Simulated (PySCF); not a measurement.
CH$_{3}$Cl$_{2}$Si (SMILES C[Si](Cl)Cl), doublet, geometry from GFN2-xTB; DF-MP2/def2-SVP run with PySCF.

Starting point, a job that works:

Here is a job for PySCF.
```python
from pyscf import gto, scf, mp

mol = gto.Mole()
mol.atom = '''
    C    -2.01490851   -0.50472594   -0.01012499
    Si   -0.22990276   -0.09874099   -0.53348346
    Cl    1.06005785   -1.41882571    0.33601417
    Cl    0.25958269    1.78170188    0.08859915
    H    -2.10708185   -0.44400896    1.07351521
    H    -2.29674126   -1.50718374   -0.31549473
    H    -2.72197639    0.19302733   -0.44692861
'''
mol.basis = 'def2-svp'
mol.spin = 1
mol.verbose = 3
mol.build()

mf = scf.UHF(mol)
mf = mf.density_fit(auxbasis='def2-universal-jkfit')
mf.kernel()

pt = mp.MP2(mf, frozen=16)
pt.kernel()
print('E(MP2) = %.10f' % pt.e_tot)
```

It converges to -1247.69650 Eh.

Edit:
```diff
-pt = mp.MP2(mf, frozen=16)
+pt = mp.MP2(mf, frozen=[1, 2, 3, 4, 5, 6, 7, 8, 9, 10, 11, 12, 13, 14, 15, 16])
 pt.kernel()
```

Problem. What happens when this is run?

Solution. The frozen orbitals were listed from 1, but PySCF counts from 0. The run ends without an error, but with the wrong result: -1247.66121 Eh against -1247.69650 Eh for the correct input (22.14 kcal/mol). Signs: MP2 correlation energy -0.4480 Eh in place of -0.4833 Eh.

Edit:
```diff
-pt = mp.MP2(mf, frozen=16)
+pt = mp.MP2(mf)
 pt.kernel()
+pt.frozen = 16
 print('E(MP2) = %.10f' % pt.e_tot)
```

Problem. What happens when this is run?

Solution. frozen was set behind kernel(). The run ends without an error, but with the wrong result: -1247.72636 Eh against -1247.69650 Eh for the correct input (-18.74 kcal/mol). Signs: MP2 correlation energy -0.5131 Eh in place of -0.4833 Eh.

Edit:
```diff
-pt = mp.MP2(mf, frozen=16)
+pt = mp.MP2(mf)
 pt.kernel()
```

Problem. What happens when this is run?

Solution. frozen was left out, so core electrons are correlated in a valence basis. The run ends without an error, but with the wrong result: -1247.72636 Eh against -1247.69650 Eh for the correct input (-18.74 kcal/mol). Signs: MP2 correlation energy -0.5131 Eh in place of -0.4833 Eh.
